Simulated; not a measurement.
The numbers below are computed, except where a source is named.
Fm2+, configuration [Xe] 4f14 5d10 5f12 6s1 6p6 7p1 (not the ground configuration). Level of theory: Dirac Kohn-Sham, PBE, spin-unpolarised, spherical densities, point nucleus; open shells are shared between the two j in proportion to 2j + 1 (a radial shooting solver on a logarithmic mesh with Libxc functionals). Some entries of the table are withheld. Estimate them.

orbital      occ.  eigenvalue (Ry)  <r> (bohr)
1s1/2           2        -10480.19     0.01196
2s1/2           2        -2023.249     0.04936
2p1/2           2              (1)     0.03948
2p3/2           4              (2)     0.05089
3s1/2           2        -524.9215      0.1292
3p1/2           2        -494.0468      0.1208
3p3/2           4        -392.6883      0.1412
3d3/2           4              (3)      0.1211
3d5/2           6              (4)      0.1270
4s1/2           2        -141.0739      0.2788
4p1/2           2        -126.8781      0.2759
4p3/2           4        -99.36365      0.3148
4d3/2           4        -77.48331      0.3084
4d5/2           6        -72.60945      0.3195
4f5/2           6        -43.77487      0.3022
4f7/2           8        -42.42140      0.3075
5s1/2           2        -33.58609      0.5669
5p1/2           2              (5)      0.5843
5p3/2           4              (6)      0.6660
5d3/2           4        -12.24618      0.7281
5d5/2           6        -11.19646      0.7559
6s1/2           1         -5.98795       1.243
6p1/2           2         -4.24119       1.378
6p3/2           4         -3.10142       1.631
5f5/2     5.14286         -2.04049       1.061
5f7/2     6.85714         -1.89063       1.094
7p1/2    0.333333         -1.01177       3.651
7p3/2    0.666667         -0.86768       4.173

Answer. 
(1) 2p1/2 eigenvalue (Ry): -1954.760
(2) 2p3/2 eigenvalue (Ry): -1524.313
(3) 3d3/2 eigenvalue (Ry): -345.9869
(4) 3d5/2 eigenvalue (Ry): -326.5542
(5) 5p1/2 eigenvalue (Ry): -27.75777
(6) 5p3/2 eigenvalue (Ry): -20.64138

The run behind this took 0.23 s on one thread (processor not recorded).
